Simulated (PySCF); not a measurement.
Family: O-capped tin trimers [(RSn)3O(OH)3(HCO2)3]+. Gas-phase values, no solvent. Each species was relaxed from one start; no search for lower structures was made at this level. In the def2 sets, heavy atoms carry core potentials.

The S1 excitation (TDA) from two functionals at the same geometries (PBE0-D3(BJ)/def2-SVP), both in PySCF: PBE-D3(BJ)/def2-SVP and B3LYP-D3(BJ)/def2-SVP. B3LYP has the VWN-RPA correlation part, as in Gaussian. Excitations are Tamm–Dancoff values on a coarser integration grid. The basis has no diffuse functions, so Rydberg states are missing or too high.

| species | PBE-D3(BJ)/def2-SVP (eV) | B3LYP-D3(BJ)/def2-SVP (eV) |
|---|---|---|
| R = CH3 ([(CH3Sn)3O(OH)3(HCO2)3]+) | 5.18 | 6.18 |
| R = i-C3H7 ([(i-C3H7Sn)3O(OH)3(HCO2)3]+) | 4.62 | 5.56 |
| R = CF3 ([(CF3Sn)3O(OH)3(HCO2)3]+) | 4.82 | 5.87 |

Over these rows, drawn at random from the members with no instability flagged (it was tested for open shells, ions and some series alone), PBE minus B3LYP-D3(BJ): mean -1.00 eV, from -1.05 eV to -0.94 eV.
